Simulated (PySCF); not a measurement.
Magnetic shielding above rings: a mixed set.

NICS = −σ at a ghost point: NICS(0) at the centroid of the ring atoms, NICS(1) 1 Å to either side along the normal of their mean plane, zz for the tensor component along that normal. Level: GIAO PBE0/pcSseg-1 (PySCF, non-relativistic, gas phase) on the GFN2-xTB geometries, one conformer each. Atom numbers follow the mapped SMILES.

Task: Order these rings by mean NICS(1)zz, lowest (most negative) first (ppm).
A. ring Si2–N3–C4–Si5–N6–Si7–N8 in `[OH:1][Si@@H:2]1[NH:3][CH2:4][SiH2:5][NH:6][SiH2:7][NH:8]1`
B. ring C3–N4–C5–N8–O9 in `[CH2:1]=[CH:2][c:3]1[n:4][c:5]([O:6][SiH3:7])[n:8][o:9]1`
C. ring C6–C7–C8–Si9 in `[CH3:1][CH:2]([CH3:3])[C:4]#[C:5][C:6]1=[CH:7][CH2:8][SiH2:9]1`
D. ring C4–C5–N6–C7–N8 in `[O:1]=[CH:2][O:3][c:4]1[cH:5][n:6][cH:7][n:8]1[SiH3:9]`
E. ring C4–C5–C6–Si7–C8 in `[F:1][CH:2]([F:3])[C@H:4]1[CH2:5][CH2:6][SiH2:7][CH2:8]1`
F. ring C3–C4–Si5–C8 in `[CH3:1][CH2:2][CH:3]1[CH2:4][Si:5]([F:6])([F:7])[CH2:8]1`
G. ring C3–O4–C5–O7–C8 in `[CH3:1][CH2:2][C@@H:3]1[O:4][C:5](=[O:6])[O:7][C@@H:8]1[F:9]`

Result: D (-27.4), B (-22.5), G (-4.4), E (-2.3), F (1.8), C (3.1), A (4.5).

```json
{"SMILES": "O=COc1cncn1[SiH3]", "ring": "5-membered ring with 2 N; formal bonds all aromatic", "NICS(0)": "-12.7", "NICS(1)": "-10.3", "NICS(1)zz": "-27.4", "HOMA": "0.92", "rms pucker (Å)": "0.00", "ring atoms with four or more neighbours": "0"}
{"SMILES": "C=Cc1nc(O[SiH3])no1", "ring": "5-membered ring with 2 N and O; formal bonds all aromatic", "NICS(0)": "-10.1", "NICS(1)": "-9.3", "NICS(1)zz": "-22.5", "HOMA": "0.64", "rms pucker (Å)": "0.00", "ring atoms with four or more neighbours": "0"}
{"SMILES": "CC[C@@H]1OC(=O)O[C@@H]1F", "ring": "5-membered ring with 2 O; formal bonds all single", "NICS(0)": "-7.3", "NICS(1)": "-3.1", "NICS(1)zz": "-4.4", "HOMA": "–", "rms pucker (Å)": "0.05", "ring atoms with four or more neighbours": "2"}
{"SMILES": "FC(F)[C@H]1CC[SiH2]C1", "ring": "5-membered ring with Si; formal bonds all single", "NICS(0)": "-5.2", "NICS(1)": "-4.2", "NICS(1)zz": "-2.3", "HOMA": "–", "rms pucker (Å)": "0.20", "ring atoms with four or more neighbours": "5"}
{"SMILES": "CCC1C[Si](F)(F)C1", "ring": "4-membered ring with Si; formal bonds all single", "NICS(0)": "-2.4", "NICS(1)": "-2.0", "NICS(1)zz": "1.8", "HOMA": "–", "rms pucker (Å)": "0.04", "ring atoms with four or more neighbours": "4"}
{"SMILES": "CC(C)C#CC1=CC[SiH2]1", "ring": "4-membered ring with Si; formal bonds 1 double, 3 single", "NICS(0)": "-0.2", "NICS(1)": "-2.3", "NICS(1)zz": "3.1", "HOMA": "–", "rms pucker (Å)": "0.00", "ring atoms with four or more neighbours": "2"}
{"SMILES": "O[Si@@H]1NC[SiH2]N[SiH2]N1", "ring": "7-membered ring with 3 N and 3 Si; formal bonds all single", "NICS(0)": "-1.2", "NICS(1)": "-0.8", "NICS(1)zz": "4.5", "HOMA": "–", "rms pucker (Å)": "0.31", "ring atoms with four or more neighbours": "4"}
```

NICS(0) gives another order. The isotropic NICS(1) gives another order. HOMA uses Krygowski's 1993 parameters; it is left out where a ring has a four-coordinate atom, a triple bond, no multiple bond or a kind of bond without parameters. NICS(1) and NICS(1)zz are means over the two faces.

Cost: 7 timed runs behind this (PBE0/pcSseg-1 NMR shielding; inputs of 15 to 21 atoms) needed 24 to 57 s of wall time each (median 40 s), on one thread of various Arm Neoverse processors. The machines were shared with other jobs.
